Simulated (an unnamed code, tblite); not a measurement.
Removing an electron: (MeMg-mu-H)2 (C2H8Mg2). Charge 0, multiplicity 1. Geometry: B3LYP-D4/def2-SVP. The unnamed code, gas phase; energy differences of separate SCF runs; the oxidised species was run as a doublet alone.

```xyz
12

Mg    0.6588   -0.8886    0.8597
C     1.6630   -2.1714    2.1725
H     1.0702    0.1960   -0.6240
Mg   -0.6754    0.8554   -0.8803
C    -1.6615    2.1778   -2.1672
H    -1.0885   -0.2358    0.5981
H     2.4265   -2.7788    1.6552
H     0.9753   -2.8715    2.6784
H     2.1888   -1.6097    2.9658
H    -2.7583    2.0586   -2.1273
H    -1.4435    3.2307   -1.9120
H    -1.3553    2.0374   -3.2189
```

The xTB rows come from tblite.

Question: Estimate orbital energies and vertical ionisation energies at: GFN1-xTB; GFN2-xTB; PBE-D4/def2-TZVP; r2SCAN-D4/def2-TZVP; PBE0-D4/def2-TZVP.

Answer: 
```
              level  −HOMO (eV)  vertical IE (eV)  −LUMO (eV)  HOMO–LUMO gap (eV)
           GFN1-xTB       10.73             13.37        7.11                3.61
           GFN2-xTB        9.23             11.78        6.35                2.88
   PBE-D4/def2-TZVP        5.60              8.10        1.96                3.64
r2SCAN-D4/def2-TZVP        5.78              8.13        1.65                4.14
  PBE0-D4/def2-TZVP        6.76              8.46        1.33                5.43
```

  Raw xTB energy differences between charge states are shifted by several eV; the methods need an empirical correction for them.

Time and hardware (inputs of 12 atoms): wall time on Arm Neoverse V2. For example: r2SCAN-D4/def2-TZVP single point in the unnamed code (2 runs), 2.9 to 6 s each on 4 threads. The hosts were shared, and the unnamed code was a development build.
